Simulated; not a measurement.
Reactions of C2H9FSi2 (`C[SiH]([SiH3])CF`).

Gas-phase electronic energies from the program, PBE0-D4/def2-TZVP geometries. CCSD(T)/CBS adds triple-zeta CCSD(T) − MP2 to the extrapolated MP2 energy (def2 sets, frozen cores). This one scheme is used for every species. Functionals use def2-TZVPP. def2 core potentials past Kr. For Ge, In, Mg outer-core shells are correlated without core-valence functions, which leaves a few kJ/mol of doubt a bond. Scalar relativity is left out up to krypton. Each species was taken in one conformer, which may not be the lowest.

| reaction | ωB97X-V (kcal/mol) | PBE0-D4 (kcal/mol) | CCSD(T)/CBS(def2) (kcal/mol) |
| --- | --- | --- | --- |
| `C[SiH]([SiH3])CF` + `[NH2][In]([Cl])[Cl]` → `C[NH][In]([Cl])[Cl]` + `FC[SiH2][SiH3]` | 19.8 | 20.6 | 20.4 |
| `C[SiH]([SiH3])CF` + `[CH3][AlH][SH]` → `[CH3][AlH][S][SiH3]` + `C[SiH2]CF` | -13.9 | -12.7 | -14.7 |
| `C[SiH]([SiH3])CF` + `C[SiH2]BO` → `C[SiH2]BO[SiH3]` + `C[SiH2]CF` | -18.1 | -14.4 | -18.9 |
| `C[SiH]([SiH3])CF` + `C[O][GeH]([OH])[Cl]` → `C[O][GeH]([Cl])[O][SiH3]` + `C[SiH2]CF` | -23.7 | -19.8 | -24.4 |
| `C[SiH]([SiH3])CF` + `C1OC[SiH2]1` → `CC1OC[SiH2]1` + `FC[SiH2][SiH3]` | 6.9 | 7.2 | 7.0 |
| `C[SiH]([SiH3])CF` + `[CH3][Mg][OH]` → `[CH3][Mg][O][SiH3]` + `C[SiH2]CF` | -28.5 | -25.1 | -29.9 |
| `C[SiH]([SiH3])CF` + `NBF` → `FBN[SiH3]` + `C[SiH2]CF` | -9.4 | -6.1 | -10.1 |
| `C[SiH]([SiH3])CF` + `OBF` → `FBO[SiH3]` + `C[SiH2]CF` | -19.6 | -15.6 | -20.1 |
| `C[SiH]([SiH3])CF` + `C=N` → `C=N[SiH](C)[SiH3]` + `CF` | -12.2 | -12.3 | -12.9 |

Largest T1 diagnostic: 0.013, for `C[NH][In]([Cl])[Cl]`.

Wall times of runs on species here (5 to 14 atoms): PBE0-D4/def2-TZVPP single point (22 runs), 0.45 to 7 s each on 2 to 4 threads, plus one NVIDIA H100 GPU for one of the runs; PBE0-D4/def2-TZVP vibrational analysis (15 runs), 7.5 s to 3.1 min each on 2 to 4 threads. They ran on various AMD EPYC, Arm Neoverse and Intel Xeon processors (where recorded). Some hosts and some GPUs were shared, so the times are rough. The program was a development build.
